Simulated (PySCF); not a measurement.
PySCF input for Al(OH)3(NH3) (AlH₆NO₃), SMILES N.[OH][Al]([OH])[OH] (of its parts, which are bonded in the computed structure), neutral, multiplicity 1, PBE0/pcSseg-1. Coordinates come from a PBE-D3(BJ)/def2-SVP optimisation. Other conformers were not sampled.

```python
import numpy as np
from pyscf import gto, scf, dft
from pyscf.prop.nmr import rks as nmr

mol = gto.M(
    atom='''
    Al    0.00000001   -0.00000000    0.24894049
    O     0.88065272    1.48672487    0.50725793
    H     1.61198929    1.48514531    1.14319642
    O     0.84721515   -1.50603007    0.50725790
    H     0.48017897   -2.13859633    1.14319641
    O    -1.72786785    0.01930519    0.50725797
    H    -2.09216819    0.65345099    1.14319649
    N    -0.00000003    0.00000002   -1.77915673
    H    -0.96748232    0.01891502   -2.12863630
    H     0.46736023   -0.84732171   -2.12863634
    H     0.50012197    0.82840675   -2.12863632
    ''',
    basis='pcSseg-1',
    charge=0,
    spin=0,
    max_memory=1600,
    verbose=3,
)
mf = dft.RKS(mol, xc='pbe0')
mf.grids.level = 3
mf.conv_tol = 1e-10
mf.max_cycle = 100
mf.kernel()
n = nmr.NMR(mf)
n.verbose = 2
n.max_cycle_cphf = 60
sigma = n.kernel()
print('atom   isotropic/ppm   span/ppm')
for i, s in enumerate(sigma):
    w = np.linalg.eigvalsh((s + s.T) / 2)
    print(f'{mol.atom_symbol(i):2s}{i + 1:3d} {w.mean():14.3f} {w[2] - w[0]:11.3f}')
```

Log of the run:

```
converged SCF energy = -526.219803217361
atom   isotropic/ppm   span/ppm
Al  1        483.506      86.692
O   2        317.228      53.762
H   3         30.696      21.745
O   4        317.227      53.763
H   5         30.696      21.745
O   6        317.229      53.762
H   7         30.696      21.745
N   8        230.562       1.940
H   9         29.007      15.919
H  10         29.007      15.918
H  11         29.007      15.918
```

The run converged.

Cost: very roughly 40 core-seconds.
